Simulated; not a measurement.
Reactions of `C[O][Sn][Br]`.

Computed with an electronic-structure code on PBE0-D4/def2-TZVP structures; ΔE is electronic, products minus reactants. CBS: MP2 limit from def2 TZ/QZ plus the TZ coupled-cluster correction, frozen cores. This one scheme is used for every species. Functionals use def2-TZVPP. def2 core potentials past Kr. For Br, Ge, Sn outer-core shells are correlated without core-valence functions, which leaves a few kJ/mol of doubt a bond. Scalar relativity is left out up to krypton. Each species was taken in one conformer, which may not be the lowest.

| reaction | B2PLYP (eV) | r2SCAN-D4 (eV) | ωB97X-V (eV) |
| --- | --- | --- | --- |
| `C[O][Sn][Br]` + CH₃SH → `C[O][Sn][S]C` + HBr | 0.80 | 0.75 | 0.80 |
| `C[O][Sn][Br]` + CH₄ → `[CH3][Sn][Br]` + CH₃OH | 1.20 | 1.22 | 1.15 |
| `C[O][Sn][Br]` + `N[CH2][GeH3]` → `CN[CH2][GeH3]` + `[OH][Sn][Br]` | -0.17 | -0.19 | -0.18 |
| `C[O][Sn][Br]` + NH₃ → `[NH2][Sn][Br]` + CH₃OH | 0.32 | 0.33 | 0.31 |
| `C[O][Sn][Br]` + `FC1N[SiH2]1` → `CN1[SiH2]C1F` + `[OH][Sn][Br]` | -0.21 | -0.22 | -0.21 |
| `C[O][Sn][Br]` + `[F][SnH]([F])[O][SiH3]` → `[F][Sn][Br]` + `C[O][SnH]([F])[O][SiH3]` | 0.02 | 0.01 | -0.02 |
| `C[O][Sn][Br]` + H–F → `[F][Sn][Br]` + CH₃OH | -0.32 | -0.33 | -0.36 |
| `C[O][Sn][Br]` + H₂O → `C[O][Sn][OH]` + HBr | 0.89 | 0.91 | 0.86 |
| `C[O][Sn][Br]` + HCl → `[Cl][Sn][Br]` + CH₃OH | -0.58 | -0.59 | -0.58 |
| `C[O][Sn][Br]` + `CCC(O)Cl` → `C[CH2][Sn][Br]` + `COC(O)Cl` | 1.35 | 1.33 | 1.28 |

Question: Give the CCSD(T)/CBS values in the same order. (An estimate is asked.)

Answer: The calculation gave: 0.76, 1.15, -0.20, 0.33, -0.22, 0.00, -0.23, 0.94, -0.55, 1.33 eV.

Largest T1 diagnostic: 0.017, for `C[O][Sn][OH]`.

Wall-clock times of runs on species here (2 to 13 atoms): PBE0-D4/def2-TZVPP single point (25 runs), 0.15 to 7 s each on 2 to 4 threads, plus one NVIDIA H100 GPU for one of the runs; PBE0-D4/def2-TZVP vibrational analysis (21 runs), 0.8 s to 2.9 min each on 2 to 4 threads. They ran on various AMD EPYC, Arm Neoverse and Intel Xeon processors (where recorded). Some hosts and some GPUs were shared, and the program was a development build.
